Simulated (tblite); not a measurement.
Compound: CH₃N₂OSi (doublet state).
Atom-mapped SMILES: `[N:1]#[C:2][Si@H:3]([NH2:4])[O:5]` (hydrogens: H6 on Si3; H7, H8 on N4)

Cartesian coordinates in Å at the GFN2-xTB level; atoms count from 1:
```xyz
8
CH3N2OSi angstrom
N      2.6440   -0.4253   -0.1852
C      1.5979    0.0025   -0.0608
Si    -0.1658    0.7741    0.0608
N     -0.9997   -0.7421   -0.1202
O     -0.3963    1.9413   -0.8795
H     -0.1134    0.8959    1.5337
H     -0.8496   -1.5586    0.4466
H     -1.7081   -0.8784   -0.8198
```

Computed with GFN2-xTB (tblite): harmonic, unscaled wavenumbers at the GFN2-xTB geometry, gas phase. The method is semi-empirical: single wavenumbers can be off by several per cent or more. Modes of hydrogen on silicon can be 10 to 20 % off. One conformer, not necessarily the lowest. Open shells enter through the occupations alone, without spin polarisation, and single modes of such species can be off by tens of per cent.

Harmonic wavenumbers (cm⁻¹): 106.6, 133.3, 226.4, 242.7, 270.5, 284.7, 386.8, 482.9, 566.6, 596.5, 717.3, 796.1, 1314.4, 1474.2, 2050.7, 2378.7, 3492.5, 3544.0.

A = 6476, B = 3107, C = 2285 MHz; mass 87.001 u (most abundant isotopes); point group C1, symmetry number 1; spin multiplicity 2.

Q: Zero-point energy?

A: ½Σν̃ = 9532 cm⁻¹ = 114.03 kJ/mol.

Q: Entropy at 400 K, 1 bar (ideal gas, RRHO, classical rotation)?

A: Translation 170.66, rotation 113.91, vibration 91.22, spin (R ln 2) 5.76: S = 381.6 J/(mol K).

Q: And Cp and H(400 K) − H(0)?

A: Cp = 118.45 J/(mol K), of which vibrations give 85.19 (their classical limit is 18 R = 149.7); H(400 K) − H(0) = 32.99 kJ/mol without the zero-point energy, 19.69 from vibrations.

Q: How do the functions run with temperature in this model?

A: 
```json
{"T (K)": "50", "S (J/(mol K))": "223.9", "Cp (J/(mol K))": "41.3", "H − H(0) (kJ/mol)": "1.77", "G − H(0) (kJ/mol)": "-9.43", "ln q(vib)": "0.07"}
{"T (K)": "100", "S (J/(mol K))": "258.3", "Cp (J/(mol K))": "60.0", "H − H(0) (kJ/mol)": "4.30", "G − H(0) (kJ/mol)": "-21.53", "ln q(vib)": "0.51"}
{"T (K)": "298.15", "S (J/(mol K))": "348.5", "Cp (J/(mol K))": "106.4", "H − H(0) (kJ/mol)": "21.50", "G − H(0) (kJ/mol)": "-82.40", "ln q(vib)": "3.50"}
{"T (K)": "373.15", "S (J/(mol K))": "373.4", "Cp (J/(mol K))": "115.7", "H − H(0) (kJ/mol)": "29.85", "G − H(0) (kJ/mol)": "-109.49", "ln q(vib)": "4.65"}
{"T (K)": "500", "S (J/(mol K))": "409.0", "Cp (J/(mol K))": "127.0", "H − H(0) (kJ/mol)": "45.29", "G − H(0) (kJ/mol)": "-159.19", "ln q(vib)": "6.48"}
{"T (K)": "750", "S (J/(mol K))": "463.5", "Cp (J/(mol K))": "141.9", "H − H(0) (kJ/mol)": "79.04", "G − H(0) (kJ/mol)": "-268.58", "ln q(vib)": "9.64"}
{"T (K)": "1000", "S (J/(mol K))": "505.8", "Cp (J/(mol K))": "151.9", "H − H(0) (kJ/mol)": "115.85", "G − H(0) (kJ/mol)": "-389.93", "ln q(vib)": "12.31"}
```

q(vib) and H(0) count from the zero-point level.

Q: What must be added to the electronic energy to get the Gibbs energy at 400 K and 1 bar?

A: ZPE + [H(400 K) − H(0)] − T·S = 114.03 + 32.99 − 152.62 = -5.60 kJ/mol.

Q: Which modes carry the vibrational entropy at 400 K?

A: 106.6 cm⁻¹: 16.34; 133.3 cm⁻¹: 14.51; 226.4 cm⁻¹: 10.25; 242.7 cm⁻¹: 9.70; 270.5 cm⁻¹: 8.86; 284.7 cm⁻¹: 8.47 J/(mol K); the other 12 give 23.09 together.

Hindered rotation and anharmonicity are outside this model. Other conformers, if any are populated, would add a mixing term that is left out. The structure is chiral; the term R ln 2 for an equal mix with its mirror image is left out.

The GFN2-xTB harmonic vibrations run behind this (8 atoms in its input) took 0.11 s (wall time) on one thread of Arm Neoverse V2. The host was shared with other jobs.
